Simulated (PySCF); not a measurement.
Here is a job for PySCF.
```python
from pyscf import gto, scf, dft

mol = gto.Mole()
mol.atom = '''
    F    -0.000000   -0.000000   -1.140698
    H     0.000000    0.000000    0.000000
    F     0.000000    0.000000    1.140698
'''
mol.basis = 'pc-2'
mol.charge = -1
mol.spin = 0
mol.verbose = 4
mol.build()

mf = dft.RKS(mol)
mf.xc = 'm062x'
mf = mf.density_fit(auxbasis='def2-universal-jkfit')
mf.kernel()
```

### Question
What is the computed HOMO energy (DF-M062X/pc-2 in PySCF)?

### Answer
-4.56 eV

### Question
Estimate the HOMO-LUMO gap that DF-M062X/pc-2 returns for this input.

### Answer
13.36 eV

### Question
What is the computed Mulliken (on the basis functions themselves) charges in atom order (DF-M062X/pc-2)?

### Answer
F1 -0.71, H2 0.43, F3 -0.71

### Question
Estimate the total energy that DF-M062X/pc-2 returns for this input.

### Answer
-200.3820 Eh
